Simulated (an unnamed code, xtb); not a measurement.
**Ligand exchange: CH3I + CHF2I → I2 + C2H4F2**

Gas-phase species: CH3I (methyl iodide) `CI`, singlet; CHF2I `FC(F)I`, singlet; I2 (iodine), singlet; C2H4F2 (1,1-difluoroethane) `CC(F)F`, singlet. The partners trade CH3 for I: I–CH3 and C–I bonds give way to I–I and C–CH3.

Shapes, held fixed at every level: PBE0-D4/def2-TZVP. Programs: unnamed code, xtb 6.7.1. The zero-point and thermal change to 298 K, harmonic and unscaled (PBE0-D4/def2-TZVP), is +5.2 kJ/mol.

Question: Estimate ΔH(298 K) of this reaction.

Answer: The highest level, CCSD(T)/def2-TZVPP, gives ΔH(298 K) = -78.6 kJ/mol; the levels span -143.4 to -78.6. GFN2-xTB strays far from the other rows. The column of differences is taken from that level and isn't an error. No measured value is set beside it here. For atoms past krypton def2 sets carry core potentials with scalar relativity. Outer-core shells of I are correlated, in sets that cover them unevenly.

| level | kind | ΔH(298 K) (kJ/mol) | less CCSD(T)/def2-TZVPP |
| --- | --- | --- | --- |
| GFN2-xTB | semi-empirical | -143.4 | -64.8 |
| HF/def2-SVP | Hartree–Fock | -124.2 | -45.6 |
| PBE-D4/def2-TZVPP | GGA | -79.8 | -1.2 |
| BHLYP-D4/def2-TZVPP | global hybrid | -101.9 | -23.3 |
| wB97X-V/def2-TZVPP | range-separated hybrid | -89.7 | -11.1 |
| B2PLYP/def2-TZVPP | double hybrid | -86.3 | -7.7 |
| CCSD(T)/def2-SVP | coupled cluster or CI | -101.8 | -23.2 |
| CCSD(T)/def2-TZVPP | coupled cluster or CI | -78.6 | 0.0 |

Time and hardware: 43 timed runs behind this, on 1 to 4 threads of various AMD EPYC, Arm Neoverse and Intel Xeon processors (where recorded). Of these: PBE0-D4/def2-TZVP vibrational analysis in the unnamed code (4 runs, 2 to 8 atoms), 3.5 to 87 s each on 2 to 4 threads. Each time covers all that its run computed. Some hosts were shared with other jobs. The unnamed code was a development build.
